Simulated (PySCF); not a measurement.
## A series of derivatives of FC1C[SiH2]C=C[SiH2]1

Parent skeleton `[F:1][CH:2]1[CH2:3][SiH2:4][CH:5]=[CH:6][SiH2:7]1`; one hydrogen on atom 3 is replaced by X. Hydrogens on one atom are averaged.

Theory: coordinates at the GFN2-xTB level, GIAO PBE0/pcSseg-1 shieldings, in PySCF (single conformer, no relativistic terms, in vacuum).

Chemical shifts δ = σref − σ; 19F (σ = 170.95 ppm) vs CFCl3; 13C (σ = 186.93 ppm), 29Si (σ = 349.16 ppm), 1H (σ = 31.72 ppm) vs TMS, all at this level.

Known members:
```
    X      F1    C2    C3    Si4     C5     C6    Si7  H(C2)  H(C3)
CHCl2  -256.3  87.5  46.5  -57.0  157.3  147.9  -54.9   5.59   1.89
N=CH2  -230.5  92.8  67.7  -35.3  145.2  160.9  -59.2   5.33   4.10
```

Four more derivatives gave (δ, ppm):
| compound | F1 | C2 | C3 | Si4 | C5 | C6 | Si7 | H(C2) | H(C3) |
| --- | --- | --- | --- | --- | --- | --- | --- | --- | --- |
| 1 | -259.6 | 88.0 | 88.0 | -62.0 | 151.6 | 151.6 | -62.0 | 5.63 | 5.63 |
| 2 | -229.1 | 96.8 | 39.8 | -51.3 | 156.4 | 152.8 | -56.1 | 5.19 | 2.39 |
| 3 | -234.3 | 86.4 | 43.5 | -44.4 | 156.5 | 153.1 | -53.9 | 5.26 | 3.03 |
| 4 | -246.8 | 85.8 | 53.3 | -68.4 | 136.5 | 165.7 | -62.9 | 5.47 | 3.72 |

Their substituents are CHO, F, SCH3, isopropenyl. Which is which?

## Answers

1: X = F (F[C@@H]1[SiH2]C=C[SiH2][C@H]1F); 2: X = SCH3 (CS[C@@H]1[SiH2]C=C[SiH2][C@H]1F); 3: X = isopropenyl (C=C(C)[C@@H]1[SiH2]C=C[SiH2][C@H]1F); 4: X = CHO (O=C[C@@H]1[SiH2]C=C[SiH2][C@H]1F).

Unscaled 19F shifts against computed CFCl3 carry errors that often reach 10 to 50 ppm.

Time and hardware: 6 timed runs behind this (PBE0/pcSseg-1 NMR shielding; inputs of 16 to 23 atoms) took 47 s to 2 min of wall time each (median 57 s), on one thread of Arm Neoverse N1 or Arm Neoverse V1. The hosts were shared with other jobs.
